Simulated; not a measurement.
C3H7FSi can be A, `C=C(F)C[SiH3]`, or B, `C=CC[SiH2]F`.

Gas-phase electronic energies from the program, PBE0-D4/def2-TZVP geometries. CCSD(T)/CBS adds triple-zeta CCSD(T) − MP2 to the extrapolated MP2 energy (def2 sets, frozen cores). DFT in def2-TZVPP. B3LYP here is the variant with VWN-RPA as its local correlation; programs differ in this. One conformer a species, not always the lowest.

A:

Z-matrix (Å, degrees):
```
C
Si 1 1.893
C 1 1.480 2 113.3
H 1 1.092 2 108.2 3 121.8
H 1 1.095 2 108.2 3 -121.8
H 2 1.487 1 108.6 3 179.3
H 2 1.486 1 109.5 3 -61.5
H 2 1.484 1 111.0 3 59.4
F 3 1.348 1 111.9 2 -69.0
C 3 1.322 1 128.9 2 109.6
H 10 1.080 3 120.0 1 1.8
H 10 1.081 3 120.8 1 -178.1
```

B:

```xyz
12

C     1.856    0.200    0.673
C     1.041    0.147   -0.374
C    -0.161   -0.731   -0.485
Si   -1.654    0.271    0.026
F    -3.001   -0.546   -0.277
H     2.691    0.890    0.702
H     1.723   -0.450    1.532
H     1.216    0.824   -1.207
H    -0.082   -1.602    0.172
H    -0.302   -1.091   -1.508
H    -1.718    1.542   -0.738
H    -1.609    0.546    1.483
```

Task: Which is lower in electronic energy at CCSD(T)/CBS, and by how much? (Estimate.)

Result: The calculation gave: B, by 201.0 kJ/mol.

Task: Give E(B) − E(A) in kJ/mol with B3LYP-D4, CCSD(T)/def2-TZVPP, r2SCAN-D4, ωB97M-V, B2PLYP, PBE0-D4, B3LYP. (Best estimate.)

Result: the program gave: B3LYP-D4 -188.7, CCSD(T)/def2-TZVPP -195.1, r2SCAN-D4 -186.1, ωB97M-V -189.6, B2PLYP -195.5, PBE0-D4 -182.6, B3LYP -188.8. None reverses the order clearly.

Largest T1 diagnostic: 0.012.

From PBE to PBE0 (25 % exact exchange), in def2-TZVPP and without D4, E(B) − E(A) moves by −7.0 kJ/mol.

Wall-clock times of runs on species here (12 atoms): PBE0-D4/def2-TZVPP single point (2 runs), 3 to 4.6 s each on 2 to 4 threads; CCSD(T)/def2-TZVPP single point (2 runs), 2.2 s to 3.1 min each on 2 to 4 threads, plus one NVIDIA H100 GPU for one of the runs. They ran on AMD EPYC 7R13 or Arm Neoverse V1. The hosts and some GPUs were shared with other jobs. The program was a development build.
